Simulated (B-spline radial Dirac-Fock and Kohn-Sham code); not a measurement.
Magnetic form factor of the 4f shell of Fr³¹⁺

System: the Fr³¹⁺ ion, configuration 1s2 2s2 2p6 3s2 3p6 3d10 4s2 4p6 4d10 4f10.

Calculated with a B-spline atomic structure program, using configuration-average Dirac-Fock orbitals. ⟨j_K⟩ is the integral of the 4f radial density with the spherical Bessel function j_K(4πsr), s = sin θ/λ.

Hund's rules give S = 2, L = 6, J = 8 for 4f10, so g = 1.250, and the dipole approximation is F = ⟨j0⟩ + C₂⟨j2⟩ with C₂ = (2 − g)/g = 0.600.

```csv
s (Å⁻¹),⟨j0⟩,⟨j2⟩,⟨j4⟩,⟨j6⟩,F (dipole)
0,1.0000,0.0000,0.0000,0.0000,1.0000
0.05,0.9973,0.0011,0.0000,0.0000,0.9979
0.1,0.9891,0.0044,0.0000,0.0000,0.9917
0.15,0.9756,0.0097,0.0000,0.0000,0.9814
0.2,0.9571,0.0170,0.0001,0.0000,0.9673
0.25,0.9337,0.0261,0.0003,0.0000,0.9494
0.3,0.9060,0.0368,0.0006,0.0000,0.9281
0.35,0.8742,0.0489,0.0010,0.0000,0.9035
0.4,0.8389,0.0621,0.0017,0.0000,0.8761
0.45,0.8006,0.0760,0.0027,0.0001,0.8462
0.5,0.7598,0.0906,0.0040,0.0001,0.8141
0.6,0.6729,0.1201,0.0076,0.0003,0.7449
0.7,0.5824,0.1485,0.0128,0.0007,0.6715
0.8,0.4923,0.1740,0.0197,0.0014,0.5967
0.9,0.4058,0.1952,0.0281,0.0026,0.5230
1,0.3256,0.2111,0.0378,0.0042,0.4523
1.1,0.2533,0.2215,0.0483,0.0065,0.3862
1.2,0.1899,0.2263,0.0592,0.0095,0.3257
1.4,0.0910,0.2211,0.0802,0.0173,0.2236
1.6,0.0259,0.2011,0.0974,0.0271,0.1466
```

Radial moments of the shell: ⟨r²⟩ = 0.1488, ⟨r⁴⟩ = 0.03673, ⟨r⁶⟩ = 0.01366 in powers of bohr.
